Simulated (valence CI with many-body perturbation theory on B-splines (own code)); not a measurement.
## E1 line list for Bk⁸²⁺

Method: configuration interaction combined with many-body perturbation theory (CI+MBPT): five valence electrons over a frozen Dirac-Fock core [Ne], a basis of 9 s, 9 p, 8 d, 6 f, 3 g, 1 h functions for each j, with the one-electron correlation potential Σ1, the two-electron term Σ2, the three-electron term Σ3, Breit, model QED; selected CI, second order for the rest (own B-spline code, finite nucleus).

The last digits are not significant, and no measured levels were compared; by estimate large intervals hold to a few tenths of a per cent, small ones and those within an open d or f shell to about a per cent. Among the levels kept, up to 620 cm⁻¹ of a level comes from second order outside the variational space, and about a tenth of that is noise between levels of different J, which matters for small intervals.

Lines 1 to 50 of 221 in falling wavelength, among levels below 19313 × 10³ cm⁻¹, chosen from the strongest by gf and those to the six lowest levels. Wavelengths and rates use the calculated energies. Electric multipoles are in the length gauge, E1 and E2 with the static RPA response of the core. Weak lines are less certain than strong ones. Lines between different terms over intervals too small for the method are left out, as are lines whose strength nearly cancels. The highest levels of a list are the least certain.

Levels are named by their leading jj configuration (3d3/2^4 stands for four electrons in 3d with j = 3/2), which in mixed levels can hold well under half, so a name can repeat and another be missing. Letters in brackets count levels of one name in rising energy.

```tsv
λ vac (Å)	Upper	Lower	A (s⁻¹)	S (a.u.) with core polarisation	S without
65.70	(3s 3p1/2^2 3p3/2 3d3/2) J=5/2 [a]	(3s^2 3p1/2 3p3/2 3d3/2) J=3/2 [c]	3.33e+09	2.80e-03	2.83e-03
59.83	(3s 3p1/2^2 3d3/2^2) J=5/2	(3s^2 3p1/2 3d3/2^2) J=3/2	1.26e+10	8.01e-03	8.12e-03
54.70	(3s 3p1/2^2 3p3/2 3d3/2) J=3/2 [b]	(3s^2 3p1/2 3p3/2 3d3/2) J=3/2 [c]	7.61e+09	2.46e-03	2.49e-03
53.68	(3s 3p1/2^2 3p3/2 3d3/2) J=7/2	(3s^2 3p1/2 3p3/2 3d3/2) J=5/2 [b]	1.87e+10	1.14e-02	1.16e-02
50.37	(3s 3p1/2^2 3d3/2^2) J=1/2	(3s^2 3p1/2 3d3/2^2) J=1/2	4.56e+10	5.76e-03	5.83e-03
49.26	(3s 3p1/2^2 3p3/2 3d3/2) J=1/2 [b]	(3s^2 3p1/2 3p3/2 3d3/2) J=1/2 [b]	1.90e+10	2.24e-03	2.27e-03
48.22	(3s 3p1/2^2 3d3/2^2) J=3/2	(3s 3p1/2^2 3p3/2 3d3/2) J=5/2 [b]	9.56e+09	2.12e-03	2.15e-03
48.02	(3s 3p1/2^2 3p3/2 3d5/2) J=7/2 [a]	(3s^2 3p1/2 3p3/2 3d5/2) J=7/2 [b]	1.65e+10	7.21e-03	7.30e-03
47.98	(3s 3p1/2^2 3p3/2 3d5/2) J=9/2	(3s^2 3p1/2 3p3/2 3d5/2) J=9/2	2.56e+10	1.40e-02	1.41e-02
47.50	(3s 3p1/2^2 3p3/2^2) J=5/2	(3s^2 3p1/2 3p3/2^2) J=5/2	2.20e+10	6.99e-03	7.08e-03
47.48	(3s 3p1/2^2 3p3/2 3d3/2) J=5/2 [a]	(3s^2 3p1/2 3p3/2 3d3/2) J=7/2	4.98e+09	1.58e-03	1.60e-03
47.04	(3s 3p1/2^2 3p3/2 3d5/2) J=7/2 [a]	(3s^2 3p1/2 3p3/2 3d5/2) J=5/2 [b]	2.55e+10	1.05e-02	1.06e-02
46.04	(3s 3p1/2^2 3p3/2 3d3/2) J=5/2 [b]	(3s^2 3p1/2 3p3/2 3d3/2) J=3/2 [c]	7.87e+09	2.27e-03	2.30e-03
45.94	(3s^2 3p1/2 3p3/2 3d3/2) J=3/2 [a]	(3s^2 3p1/2 3p3/2^2) J=1/2	2.03e+08	3.88e-05	3.92e-05
45.84	(3s 3p1/2^2 3p3/2 3d3/2) J=3/2 [a]	(3s^2 3p1/2 3p3/2 3d3/2) J=3/2 [b]	1.21e+10	2.29e-03	2.32e-03
45.59	(3s 3p1/2^2 3d3/2^2) J=5/2	(3s 3p1/2^2 3p3/2 3d3/2) J=5/2 [b]	2.89e+10	8.11e-03	8.21e-03
45.42	(3s 3p1/2^2 3p3/2 3d3/2) J=3/2 [a]	(3s^2 3p1/2 3p3/2 3d3/2) J=1/2 [a]	9.87e+09	1.83e-03	1.85e-03
45.09	(3s 3p1/2^2 3p3/2 3d3/2) J=1/2 [a]	(3s^2 3p1/2 3p3/2 3d3/2) J=3/2 [b]	2.96e+10	2.68e-03	2.71e-03
45.04	(3s 3p1/2^2 3p3/2 3d5/2) J=9/2	(3s^2 3p1/2 3p3/2 3d5/2) J=7/2 [a]	5.65e+10	2.55e-02	2.58e-02
44.91	(3s 3p1/2^2 3p3/2^2) J=5/2	(3s^2 3p1/2 3p3/2^2) J=3/2	3.85e+10	1.03e-02	1.05e-02
44.87	(3s 3p1/2^2 3p3/2 3d5/2) J=5/2	(3s^2 3p1/2 3p3/2 3d5/2) J=5/2 [a]	3.68e+10	9.84e-03	9.97e-03
44.72	(3s 3p1/2^2 3p3/2 3d3/2) J=5/2 [a]	(3s^2 3p1/2 3p3/2 3d3/2) J=5/2 [a]	3.56e+10	9.43e-03	9.55e-03
44.71	(3s 3p1/2^2 3p3/2 3d3/2) J=7/2	(3s^2 3p1/2 3p3/2 3d3/2) J=7/2	3.68e+10	1.30e-02	1.32e-02
44.70	(3s 3p1/2^2 3p3/2 3d5/2) J=7/2 [b]	(3s^2 3p1/2 3p3/2 3d5/2) J=7/2 [b]	7.50e+09	2.65e-03	2.68e-03
44.68	(3s 3p1/2^2 3p3/2 3d3/2) J=1/2 [a]	(3s^2 3p1/2 3p3/2 3d3/2) J=1/2 [a]	2.45e+10	2.15e-03	2.18e-03
44.34	(3s 3p1/2^2 3p3/2 3d3/2) J=3/2 [a]	(3s^2 3p1/2 3p3/2 3d3/2) J=5/2 [a]	3.02e+10	5.19e-03	5.26e-03
44.27	(3s 3p1/2^2 3p3/2^2) J=1/2	(3s^2 3p1/2 3p3/2^2) J=1/2	5.76e+10	4.94e-03	5.00e-03
44.10	(3s 3p1/2^2 3p3/2 3d5/2) J=5/2	(3s^2 3p1/2 3p3/2 3d5/2) J=3/2 [a]	5.24e+10	1.33e-02	1.35e-02
43.85	(3s 3p1/2^2 3p3/2 3d5/2) J=7/2 [b]	(3s^2 3p1/2 3p3/2 3d5/2) J=5/2 [b]	1.96e+10	6.52e-03	6.60e-03
43.77	(3s 3p1/2^2 3p3/2 3d5/2) J=1/2	(3s^2 3p1/2 3p3/2 3d5/2) J=3/2 [b]	6.46e+10	5.35e-03	5.41e-03
43.68	(3s 3p1/2^2 3p3/2 3d5/2) J=3/2 [b]	(3s^2 3p1/2 3p3/2 3d5/2) J=1/2	4.44e+10	7.30e-03	7.39e-03
43.12	(3s 3p1/2^2 3p3/2 3d3/2) J=1/2 [a]	(3s 3p1/2^2 3p3/2^2) J=1/2	3.17e+10	2.51e-03	2.54e-03
43.11	(3s 3p1/2^2 3p3/2 3d5/2) J=3/2 [b]	(3s^2 3p1/2 3p3/2 3d5/2) J=3/2 [b]	5.86e+10	9.27e-03	9.38e-03
42.75	(3s^2 3p1/2 3p3/2 3d3/2) J=1/2 [a]	(3s^2 3p1/2 3p3/2^2) J=1/2	2.91e+10	2.25e-03	2.27e-03
42.64	(3s 3p1/2^2 3p3/2 3d3/2) J=5/2 [a]	(3s^2 3p1/2 3p3/2 3d3/2) J=3/2 [a]	3.12e+10	7.17e-03	7.26e-03
42.47	(3s 3p1/2^2 3p3/2 3d5/2) J=3/2 [a]	(3s^2 3p1/2 3p3/2 3d5/2) J=5/2 [a]	6.63e+10	1.00e-02	1.02e-02
42.42	(3s^2 3p1/2 3p3/2 3d3/2) J=3/2 [a]	(3s^2 3p1/2 3p3/2^2) J=5/2	4.09e+10	6.17e-03	6.24e-03
42.38	(3s^2 3p1/2 3p3/2 3d3/2) J=3/2 [b]	(3s^2 3p1/2 3p3/2^2) J=1/2	6.40e+09	9.62e-04	9.71e-04
42.30	(3s^2 3p1/2 3d3/2 3d5/2) J=5/2 [a]	(3s^2 3p1/2 3p3/2 3d5/2) J=7/2 [b]	3.54e+10	7.93e-03	8.03e-03
42.29	(3s 3p1/2^2 3p3/2 3d3/2) J=3/2 [a]	(3s^2 3p1/2 3p3/2 3d3/2) J=3/2 [a]	2.24e+10	3.34e-03	3.38e-03
42.25	(3s 3p1/2^2 3p3/2 3d5/2) J=7/2 [a]	(3s^2 3p1/2 3p3/2 3d5/2) J=9/2	1.95e+10	5.81e-03	5.89e-03
42.25	(3s 3p1/2^2 3p3/2 3d3/2) J=7/2	(3s^2 3p1/2 3p3/2 3d3/2) J=5/2 [a]	1.06e+10	3.14e-03	3.18e-03
42.13	(3s 3p1/2^2 3d3/2^2) J=3/2	(3s^2 3p1/2 3d3/2^2) J=5/2	9.32e+10	1.38e-02	1.39e-02
41.97	(3s 3p1/2^2 3p3/2 3d3/2) J=5/2 [b]	(3s^2 3p1/2 3p3/2 3d3/2) J=5/2 [b]	3.13e+10	6.84e-03	6.92e-03
41.78	(3s 3p1/2^2 3p3/2 3d5/2) J=3/2 [a]	(3s^2 3p1/2 3p3/2 3d5/2) J=3/2 [a]	1.88e+10	2.70e-03	2.74e-03
41.74	(3s^2 3p1/2 3d3/2 3d5/2) J=7/2 [a]	(3s^2 3p1/2 3p3/2 3d5/2) J=7/2 [b]	1.51e+10	4.33e-03	4.38e-03
41.54	(3s^2 3p1/2 3d3/2 3d5/2) J=5/2 [a]	(3s^2 3p1/2 3p3/2 3d5/2) J=5/2 [b]	3.06e+10	6.50e-03	6.57e-03
40.99	(3s^2 3p1/2 3d3/2 3d5/2) J=7/2 [a]	(3s^2 3p1/2 3p3/2 3d5/2) J=5/2 [b]	9.22e+09	2.51e-03	2.54e-03
40.70	(3s^2 3p1/2 3d3/2^2) J=5/2	(3s^2 3p1/2 3p3/2 3d3/2) J=7/2	8.07e+10	1.61e-02	1.63e-02
40.60	(3s^2 3p1/2 3d3/2 3d5/2) J=5/2 [b]	(3s^2 3p1/2 3p3/2 3d5/2) J=7/2 [b]	5.58e+10	1.11e-02	1.12e-02
```

Time and hardware: the calculation behind this took 2.4 min (wall time) on one thread of Arm Neoverse V2. The host was shared, so the time is rough.
